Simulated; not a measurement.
Consider the cleavage of the B–Si bond: `CB(F)[SiH2]F` + `BNC` → `BN(C)B(C)F` + `F[SiH3]`.

Gas-phase electronic energies from the program, PBE0-D4/def2-TZVP geometries. CCSD(T)/CBS adds triple-zeta CCSD(T) − MP2 to the extrapolated MP2 energy (def2 sets, frozen cores). This one scheme is used for every species. Each species was taken in one conformer, which may not be the lowest.

| species | CCSD(T)/CBS(def2) energy (Eh) |
| --- | --- |
| `CB(F)[SiH2]F` | -554.63190 |
| `BNC` | -121.18426 |
| `BN(C)B(C)F` | -285.13931 |
| `F[SiH3]` | -390.72345 |

(1) Work out ΔE.

Largest T1 diagnostic among the species: 0.013.

Answers

(1) ΔE = (-285.13931) + (-390.72345) − (-554.63190) − (-121.18426) = -0.04660 Eh = -1.27 eV.

The D4 term adds −0.05 eV with B3LYP and −0.03 eV with PBE0; it sums over pairs of atoms, weighted by their polarisabilities, and B3LYP, whose exchange is more repulsive, gets the larger term. From PBE to PBE0 (25 % exact exchange), in def2-TZVPP and without D4, ΔE moves by −0.10 eV.

B3LYP here is the variant with VWN-RPA as its local correlation; programs differ in this.

Wall times of runs on species here (5 to 14 atoms): PBE0-D4/def2-TZVPP single point (4 runs), 0.55 to 3.7 s each; CCSD(T)/def2-TZVPP single point (4 runs), 1.4 s to 19 min each. They ran on 2 to 4 threads of various Arm Neoverse and Intel Xeon processors (where recorded). Some hosts were shared, so the times are rough. The program was a development build.
